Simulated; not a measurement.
Reactions of C3H8FGaO, SMILES `CC[O][Ga]([CH3])[F]`.

Program: an electronic-structure code. Geometries: PBE0-D4/def2-TZVP. ΔE: electronic, gas phase. CBS: MP2 limit from def2 TZ/QZ plus the TZ coupled-cluster correction, frozen cores. This one scheme is used for every species. Triplets are unrestricted, without spin–orbit coupling. def2 core potentials past Kr. For Ga, Ge, I, In outer-core shells are correlated without core-valence functions, which leaves a few kJ/mol of doubt a bond. Scalar relativity is left out up to krypton. Each species was taken in one conformer, which may not be the lowest.

```
                                                                                                  reaction  HF/CBS(def2) (kJ/mol)  CCSD(T)/CBS(def2) (kJ/mol)
                                          `CC[O][Ga]([CH3])[F]` → `C[O][Ga]([CH3])[F]` + `[CH2]` (triplet)                    309                         459
                                                    `CC[O][Ga]([CH3])[F]` → `[CH3][GaH][F]` + acetaldehyde                    119                         154
                               `CC[O][Ga]([CH3])[F]` + `[SH][InH2]` → `[CH3][Ga]([F])[SH]` + `CC[O][InH2]`                     50                          37
                                                `CC[O][Ga]([CH3])[F]` + HI → `[CH3][Ga]([F])[I]` + ethanol                    -80                         -69
                                                                `CC[O][Ga]([CH3])[F]` → `CC(C)[O][GaH][F]`                     27                          29
                                            `CC[O][Ga]([CH3])[F]` + CH₃OH → `C[O][Ga]([CH3])[F]` + ethanol                      7                          11
                                              `CC[O][Ga]([CH3])[F]` + H₂S → `[CH3][Ga]([F])[SH]` + ethanol                    -30                         -27
               `CC[O][Ga]([CH3])[F]` + `[CH3][GeH]([F])[F]` → `[CH3][Ga]([F])[F]` + `CC[O][GeH]([CH3])[F]`                     -4                           1
`CC[O][Ga]([CH3])[F]` + `[CH3][Ge]([NH2])([OH])[Cl]` → `C[O][Ge]([CH3])([NH2])[Cl]` + `C[O][Ga]([CH3])[F]`                     70                          80
                           `CC[O][Ga]([CH3])[F]` + `B[CH2][GeH3]` → `B[CH2][Ga]([CH3])[F]` + `CC[O][GeH3]`                     18                          22
```

Largest T1 diagnostic: 0.016, for `CC[O][InH2]`.

Wall-clock times of runs on species here (2 to 15 atoms): PBE0-D4/def2-TZVP relaxation (22 runs), 0.6 to 90 s each on 2 to 4 threads, plus one NVIDIA H100 GPU for 6 of the runs; PBE0-D4/def2-TZVP vibrational analysis (16 runs), 1.9 s to 5.3 min each on 2 to 4 threads, plus one NVIDIA H100 GPU for one of the runs. They ran on various AMD EPYC and Arm Neoverse processors (where recorded). Some hosts and some GPUs were shared, and the program was a development build.
